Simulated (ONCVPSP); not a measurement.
## Building the ONCV potential for promethium (BLYP, fully relativistic).

```
Element                 : promethium
Generator               : ONCVPSP 4.0.1
Type                    : optimised norm-conserving Vanderbilt (ONCV)
Functional              : BLYP
Relativity              : fully relativistic
Frozen core             : [Kr] 4d10 5s2
Valence charge          : 13
Reference configuration : 4f4 5p6 (charge +3)
Partial waves           : s scattering state at 0.38 Ha: rc 2.00 bohr, ncon 4, nbas 8, qcut 3.4 1/bohr, 2 projectors, debl 2.1 Ha; 5p: rc 2.35 bohr, ncon 4, nbas 9, qcut 6.6 1/bohr, 2 projectors, debl 3.7 Ha; d scattering state at 0.11 Ha: rc 2.45 bohr, ncon 4, nbas 8, qcut 4.6 1/bohr, 1 projector; 4f: rc 0.95 bohr, ncon 4, nbas 9, qcut 17.9 1/bohr, 2 projectors, debl 2.1 Ha
Local potential         : polynomial inside 0.85 bohr (lpopt 3, dvloc0 3 Ha)
Core correction         : Teter function fitted to the true core (icmod 2), fcfact 0.65
```

Open shells are filled in proportion to 2j + 1.

**Question.** Does this generation succeed?

**Answer.** No. ONCVPSP 4.0.1 stopped with "optimize: ERROR ps0norm > uunorm, code will stop": the continuity conditions at rc already need more norm inside rc than the all-electron wave has, so norm conservation cannot be met. It happened in the s channel.

Cost: the ONCVPSP run behind this lasted 0.51 s of wall time on one thread (processor not recorded).
